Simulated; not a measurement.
`CC(C)I`. Total charge 0; spin multiplicity 1. I: def2 effective core potential. Geometry: relaxed with PBE0-D4/def2-TZVP.

```xyz
11

C    -0.551    1.052   -0.522
C    -0.407   -0.211    0.292
C     0.886   -0.947    0.037
I    -0.564    0.267    2.404
H    -1.496    1.559   -0.323
H     0.263    1.749   -0.315
H    -0.517    0.798   -1.588
H    -1.263   -0.869    0.141
H     1.749   -0.317    0.263
H     0.961   -1.857    0.633
H     0.938   -1.225   -1.022
```

Task: What is the dipole moment at B3LYP/def2-TZVPP? (An estimate is asked.)

Result: the program gave: 2.20 D, with components (0.25, -0.42, -2.14) D in this frame, pointing from negative to positive charge.

Task: And with PBE, r2SCAN, ωB97M-V? (Estimate.)

Result: Computed: PBE 2.16 D, r2SCAN 2.32 D, ωB97M-V 2.18 D.

Task: Give the Mulliken charges with B3LYP, r2SCAN, PBE in def2-TZVPP. (Estimate.)

Result: the program gave:
```tsv
atom	B3LYP	r2SCAN	PBE
C1	-0.24	-0.14	-0.24
C2	-0.07	0.03	-0.06
C3	-0.24	-0.14	-0.24
I4	-0.12	-0.16	-0.13
H5	0.10	0.07	0.10
H6	0.09	0.06	0.09
H7	0.08	0.05	0.08
H8	0.11	0.07	0.11
H9	0.09	0.06	0.09
H10	0.10	0.07	0.10
H11	0.08	0.05	0.08
```

B3LYP here is the variant with VWN-RPA as its local correlation; programs differ in this.

Wall-clock times of runs on this molecule (11 atoms): PBE0-D4/def2-TZVPP single point, 2.2 s; B97M-V/def2-TZVPP single point, 8 s; wB97M-V/def2-TZVPP single point, 9 s; PBE0-D4/def2-TZVP relaxation, 19 s; PBE0-D4/def2-TZVP vibrational analysis, 2 min. They ran on 4 threads of Arm Neoverse V2. The hosts were shared, and the program was a development build.
